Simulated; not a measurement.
Ionisation ladder of gallium, from Ga25+ to Ga30+. Each ion is in the ground configuration listed by NIST, and IE = E(next ion) - E(this ion), with E = 0 for the bare nucleus. Method: scalar-relativistic Kohn-Sham, BLYP, spin-polarised, spherical densities, point nucleus; open shells are filled with parallel spins first; computed with a radial shooting solver on a logarithmic mesh with Libxc functionals.

species  configuration  E (hartree)  IE, Delta-SCF (eV)  -e(HOMO) (eV)   HOMO  <r> HOMO (bohr)  IE, NIST (eV)       kind  error (eV)
Ga25+     [He] 2s2 2p2  -1360.36851              2540.0         2477.2  2p up            0.175           2544  semi-emp.        -3.9
Ga26+     [He] 2s2 2p1  -1267.02537              2665.1         2603.3  2p up            0.173           2683  semi-emp.       -17.9
Ga27+         [He] 2s2  -1169.08587              2866.0         2819.8     2s            0.200           2868  semi-emp.        -2.0
Ga28+         [He] 2s1  -1063.76205              2989.4         2941.7  2s up            0.198         2984.4     theory        +4.9
Ga29+             [He]   -953.90490             12712.2        12518.8     1s           0.0482        12696.6     theory       +15.6
Ga30+              1s1   -486.74080             13244.9        13047.5  1s up           0.0476        13239.5     theory        +5.4

Reference values: NIST Atomic Spectra Database (exp. = measured, semi-emp. = semi-empirical, theory = theoretical value adopted there). The ionisation energy per charge of the ion left behind rises most, in proportion, at Ga29+ ([He]), from 103.08 to 423.74 eV. Against the entries that are not theoretical the mean signed error is -0.3 % and the largest -0.7 %. Open shells are spherical and high-spin; term and fine-structure splittings are not resolved.

Time and hardware: 6 timed runs behind this took 0.02 to 3.2 s of wall time each (median 0.07 s), on one thread (processor not recorded).
